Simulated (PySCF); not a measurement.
# Substituent effects on chemical shifts

Parent skeleton `[CH:1]1=[CH:2][CH2:3][O:4][CH2:5]1`; one hydrogen on atom 1 is replaced by X. Hydrogens on one atom are averaged.

[PySCF: NMR shieldings at PBE0/pcSseg-1/GIAO; GFN2-xTB geometry; non-relativistic; one computed conformer; rapidly exchanging positions averaged; isolated molecule]

Chemical shifts δ = σref − σ; TMS for ¹³C, ¹H; H2O for ¹⁷O, all at this level.

Parent (X = H): C1 134.2, C2 134.2, C3 82.0, O4 25.5, C5 82.0, H(C2) 5.98, H(C3) 5.07, H(C5) 5.07 ppm. Effects are Δδ = δ(X) − δ(H), positive for deshielding.

Known members:
```csv
X,C1,C2,C3,O4,C5,H(C2),H(C3),H(C5)
isopropenyl,+13.0,-2.7,+1.2,-0.7,-1.0,-0.06,+0.13,+0.09
NMe2,+17.7,-38.8,+0.4,-1.9,-2.7,-1.77,+0.10,-0.10
```

Four more derivatives gave (Δδ, ppm):
```tsv
compound	C1	C2	C3	O4	C5	H(C2)	H(C3)	H(C5)
1	+10.9	+0.7	+0.5	-0.5	-0.4	+0.02	+0.03	+0.01
2	+9.4	-27.7	-3.3	-0.3	-2.4	-1.06	+0.01	+0.52
3	+22.9	-29.7	-1.5	-10.4	-4.5	-1.02	+0.11	-0.07
4	+11.5	+21.6	+1.0	+1.9	-2.5	+1.10	+0.31	+0.22
```

Task: Their substituents are CH2Cl, NHCHO, OCHF2, SO2CF3. Which is which?

Result: 1: X = CH2Cl (ClCC1=CCOC1); 2: X = NHCHO (O=CNC1=CCOC1); 3: X = OCHF2 (FC(F)OC1=CCOC1); 4: X = SO2CF3 (O=S(=O)(C1=CCOC1)C(F)(F)F).

Unscaled 17O shifts of doubly bonded oxygen tend to come out too high, by tens of ppm or more. Experimental scales use liquid or dissolved standards, which lie at an offset from isolated H2O (liquid H2O: subtract about 36 ppm).

Cost: 7 timed runs behind this (PBE0/pcSseg-1 NMR shielding; inputs of 11 to 19 atoms) took 7.2 to 66 s of wall time each (median 41 s), on one thread of various Arm Neoverse and Intel Xeon processors (where recorded). Some hosts were shared, so the times are rough.
